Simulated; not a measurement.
Geometry (Å), basis def2-TZVPP:
```xyz
3

Cd    -0.56022     0.41365     0.58758
I      0.03278     1.82564    -1.89381
I      0.47459    -2.20027     1.36166
```

Output of a run of the program:

```
WARN dft: RAYON_NUM_THREADS=1 ignored (pool sized by the plan → 1); use --threads N
Functional definition: HF
integrals: 0.13 GiB planned
691 factors; integrals over basis functions are off by at most 5.5e-1 eV
544 factors; integrals over basis functions are off by at most 8.8e-1 eV
mean field: 0.71 GiB planned
mean field evaluation 1: about -20689.8246 eV, gradient 9.0e0 eV
mean field evaluation 2: about -20690.4164 eV, gradient 6.8e0 eV
mean field evaluation 4: about -20690.6803 eV, gradient 8.7e-1 eV
mean field evaluation 8: about -20690.7135 eV, gradient 2.2e-6 eV
mean field -20690.71347441 eV, -760.3696955151 hartree, gradient 2.2e-6 eV, S^2 0.757742; 0 other end points of the search recorded, 0 dependent functions left out
22 core orbitals not correlated
reference -20690.71347441 eV, -760.3696955151 hartree; 14, 13 occupied and 120, 121 virtual orbitals, 544 factors
second order -19.24801389 eV of doubles, -0.00000000 eV of singles
Total energy: -20709.96148829 eV, -761.0770469787 hartree
```

Write an input that produces this run.

One answer among several that fit: 
```yaml
crystal:
  periodic: [false, false, false]
  atoms:
    - {symbol: Cd, position_ang: [-0.56021656, 0.41365500, 0.58758061]}
    - {symbol: I, position_ang: [0.03277774, 1.82564133, -1.89380735]}
    - {symbol: I, position_ang: [0.47458821, -2.20027227, 1.36165888]}
basis:
  gaussian:
    orbitals: def2-TZVPP
    fitting: {mean_field: def2-universal-jkfit, correlation: def2-TZVPP-RIFIT.json}
total_charge: -1
magnetization: {spin_polarized: true, initial_magnetization: 1}
correlation: {method: mp2, electrons: outside_noble_gas}
``` A basis named .json is the Basis Set Exchange file of that set.

Keys are those of the program.
